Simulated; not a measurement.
Values are calculated unless marked as measured or tabulated.
Species: neutral cobalt. Configuration: [Ar] 3d9 (not the ground configuration).

Code: a radial shooting solver on a logarithmic mesh with Libxc functionals. Model: Dirac Kohn-Sham, PBEsol, spin-unpolarised, spherical densities, finite nucleus; open shells are shared between the two j in proportion to 2j + 1; Fermi nuclear charge, rms radius 3.7875 fm.

Energy parts (eV):
| part | energy |
|---|---|
| total | -37876.485 |
| kinetic | 38439.226 |
| electron-nucleus | -91048.446 |
| Hartree | 16322.735 |
| exchange-correlation | -1590.000 |

Orbitals (lengths in bohr, moments of r in powers of bohr; <r^-3> diverges for s and p1/2; r(90%) holds 90 % of the orbital's charge):
\begin{tabular}{lrrrrrrr}
orbital & occ. & eigenvalue (eV) & <r^2> & <r^4> & r(90%) & <r^-3> & small-component weight \\ \hline
1s1/2 & 2 & -7576.134 & 0.004252 & 0.00004649 & 0.100 & - & 9.44e-03 \\
2s1/2 & 2 & -889.2000 & 0.07710 & 0.01037 & 0.396 & - & 1.75e-03 \\
2p1/2 & 2 & -770.6183 & 0.06112 & 0.007612 & 0.366 & - & 1.74e-03 \\
2p3/2 & 4 & -755.8082 & 0.06272 & 0.007976 & 0.370 & 534.7 & 1.71e-03 \\
3s1/2 & 2 & -94.2100 & 0.7034 & 0.8144 & 1.17 & - & 3.79e-04 \\
3p1/2 & 2 & -59.0284 & 0.7969 & 1.146 & 1.27 & - & 3.35e-04 \\
3p3/2 & 4 & -57.2117 & 0.8174 & 1.207 & 1.29 & 66.02 & 3.28e-04 \\
3d3/2 & 3.6 & -1.8853 & 2.766 & 38.78 & 2.54 & 4.934 & 1.79e-04 \\
3d5/2 & 5.4 & -1.7279 & 2.895 & 43.71 & 2.60 & 4.793 & 1.77e-04 \\
\end{tabular}

The highest occupied level is 3d5/2 at -1.728 eV. The density falls to 0.001 e/bohr^3 at r = 4.04 bohr.

The calculation behind this took 0.12 s of wall time on one thread (processor not recorded).
